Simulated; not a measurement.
Task: Method: scalar-relativistic Kohn-Sham, LDA (Slater exchange, VWN5 correlation), spin-unpolarised, spherical densities, finite nucleus; Fermi nuclear charge, rms radius of each element as measured or else 0.836 A^(1/3) + 0.57 fm; computed with a radial shooting solver on a logarithmic mesh with Libxc functionals. Response by self-consistent Sternheimer equations with the Hartree and adiabatic LDA kernel, the relativistic mass of each level held fixed and spin-orbit coupling left out. For heavy and open-shell atoms this level of theory can miss by tens of per cent. Estimate the static dipole polarisabilities of N+ ([He] 2s2 2p2) and Bh ([Rn] 5f14 6d5 7s2) and the C6 coefficients of the three pairs.

Result: alpha = 3.833 and 53.73 bohr^3; C6 = 8.471 (N+-N+), 72.06 (N+-Bh), 684.6 (Bh-Bh) hartree bohr^6.

Of two timed runs behind this, the shorter took 0.14 s of wall time and the longer 1.2 s, on one thread (processor not recorded).
